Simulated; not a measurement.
The fermium ion Fm2+, configuration [Rn] 5f11 6d1 (not the ground configuration). Calculated with a radial shooting solver on a logarithmic mesh with Libxc functionals: scalar-relativistic Kohn-Sham, revPBE, spin-polarised, spherical densities, finite nucleus; open shells are filled with parallel spins first (spin-orbit coupling, left out, can overturn this in heavy ions); Fermi nuclear charge, rms radius 5.89 fm (estimated from 0.836 A^(1/3) + 0.57 fm).

Unscreened Slater integrals over Kohn-Sham orbitals (cm^-1). They are taken over the spin-up orbitals.

| integral | value |
|---|---|
| F0(6d,6d) | 79583 |
| F2(6d,6d) | 41813 |
| F4(6d,6d) | 27603 |
| F0(6d,5f) | 99917 |
| F2(6d,5f) | 29820 |
| F4(6d,5f) | 15200 |
| G1(6d,5f) | 15347 |
| G3(6d,5f) | 11683 |
| G5(6d,5f) | 8843.0 |
| F0(6d,6p) | 94430 |
| F2(6d,6p) | 43363 |
| G1(6d,6p) | 46401 |
| G3(6d,6p) | 28943 |
| F0(6d,6s) | 98526 |
| G2(6d,6s) | 20943 |
| F0(5f,5f) | 187770 |
| F2(5f,5f) | 92888 |
| F4(5f,5f) | 60607 |
| F6(5f,5f) | 44497 |
| F0(5f,6p) | 144500 |
| F2(5f,6p) | 62149 |
| G2(5f,6p) | 39139 |
| G4(5f,6p) | 29041 |
| F0(5f,6s) | 169260 |
| G3(5f,6s) | 51458 |
| F0(6p,6p) | 126460 |
| F2(6p,6p) | 69089 |
| F0(6p,6s) | 139270 |
| G1(6p,6s) | 84586 |
| F0(6s,6s) | 159060 |

Derived for the open shells (J is the average intra-shell exchange parameter used in DFT+U). 5f: F4/F2 = 0.652, F6/F2 = 0.479, J = (286 F2 + 195 F4 + 250 F6)/6435 = 7694 cm^-1. 6d: Racah B = F2/49 - 5 F4/441 = 540.4 cm^-1, C = 35 F4/441 = 2191 cm^-1, C/B = 4.05, F4/F2 = 0.660, J = (F2 + F4)/14 = 4958 cm^-1.

Timing: the run behind this took 0.47 s (wall time) on one thread (processor not recorded).
